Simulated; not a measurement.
Values are calculated unless marked as measured or tabulated.
Cn+, 111 electrons, occupied as [Rn] 5f14 6d10 7s1 (not the ground configuration).

Level of theory: scalar-relativistic Kohn-Sham, r2SCAN, spin-polarised, spherical densities, finite nucleus; open shells are filled with parallel spins first (spin-orbit coupling, left out, can overturn this in heavy ions); meta-GGA in the generalised Kohn-Sham scheme; Fermi nuclear charge, rms radius 6.05 fm (estimated from 0.836 A^(1/3) + 0.57 fm) (a radial shooting solver on a logarithmic mesh with Libxc functionals).

Energy parts (eV):
| part | energy |
|---|---|
| total | -1276629.52 |
| kinetic | 1689570.76 |
| electron-nucleus | -3401641.33 |
| Hartree | 453994.45 |
| exchange-correlation | -18553.39 |

Orbitals (lengths in bohr, moments of r in powers of bohr; <r^-3> diverges for s and p1/2):
| orbital | occ. | eigenvalue (eV) | <r^4> | <r^-3> | <r^2> |
|---|---|---|---|---|---|
| 1s up | 1 | -192352.9 | 6.224e-08 | - | 0.0001406 |
| 1s down | 1 | -192352.8 | 6.224e-08 | - | 0.0001406 |
| 2s up | 1 | -39204.81 | 7.570e-06 | - | 0.002043 |
| 2s down | 1 | -39204.80 | 7.570e-06 | - | 0.002043 |
| 2p up | 3 | -29455.13 | 9.221e-06 | 116200 | 0.002131 |
| 2p down | 3 | -29455.12 | 9.221e-06 | 116200 | 0.002131 |
| 3s up | 1 | -10527.24 | 0.0002696 | - | 0.01330 |
| 3s down | 1 | -10527.23 | 0.0002696 | - | 0.01330 |
| 3p up | 3 | -7921.017 | 0.0004016 | 30640 | 0.01600 |
| 3p down | 3 | -7921.006 | 0.0004016 | 30640 | 0.01600 |
| 3d up | 5 | -6333.954 | 0.0003253 | 2680 | 0.01370 |
| 3d down | 5 | -6333.945 | 0.0003253 | 2680 | 0.01370 |
| 4s up | 1 | -3016.800 | 0.005028 | - | 0.05943 |
| 4s down | 1 | -3016.778 | 0.005028 | - | 0.05943 |
| 4p up | 3 | -2172.214 | 0.008178 | 8909 | 0.07524 |
| 4p down | 3 | -2172.188 | 0.008178 | 8909 | 0.07524 |
| 4d up | 5 | -1565.861 | 0.009992 | 735.5 | 0.08131 |
| 4d down | 5 | -1565.834 | 0.009992 | 735.6 | 0.08131 |
| 4f up | 7 | -1003.681 | 0.009118 | 172.1 | 0.07364 |
| 4f down | 7 | -1003.658 | 0.009118 | 172.1 | 0.07364 |
| 5s up | 1 | -785.3647 | 0.07384 | - | 0.2310 |
| 5s down | 1 | -785.3458 | 0.07383 | - | 0.2310 |
| 5p up | 3 | -506.6665 | 0.1343 | 2508 | 0.3093 |
| 5p down | 3 | -506.6410 | 0.1343 | 2509 | 0.3093 |
| 5d up | 5 | -285.7161 | 0.2305 | 184.0 | 0.3969 |
| 5d down | 5 | -285.6695 | 0.2305 | 184.0 | 0.3969 |
| 6s up | 1 | -146.7590 | 1.316 | - | 0.9668 |
| 6s down | 1 | -146.7454 | 1.314 | - | 0.9668 |
| 5f up | 7 | -82.9416 | 0.5773 | 31.41 | 0.5856 |
| 5f down | 7 | -82.8907 | 0.5764 | 31.41 | 0.5855 |
| 6p up | 3 | -71.9746 | 3.473 | 492.9 | 1.540 |
| 6p down | 3 | -71.9353 | 3.401 | 494.8 | 1.529 |
| 7s up | 1 | -18.4986 | 54.73 | - | 6.050 |
| 6d up | 5 | -17.7515 | 19.46 | 20.02 | 3.369 |
| 6d down | 5 | -17.1937 | 18.58 | 20.69 | 3.288 |
| 7s down | 0 | -17.1373 | 57.18 | - | 6.134 |

The highest occupied level is 6d down at -17.194 eV. The electron density at the nucleus is 4.064e+07 e/bohr^3 (large components only). Summed over all electrons, <r^2> = 67.65 bohr^2, which gives a Langevin (diamagnetic) susceptibility term of -53.6 x 10^-6 cm^3/mol.

Time and hardware: the run behind this needed 0.31 s of wall time on one thread (processor not recorded).
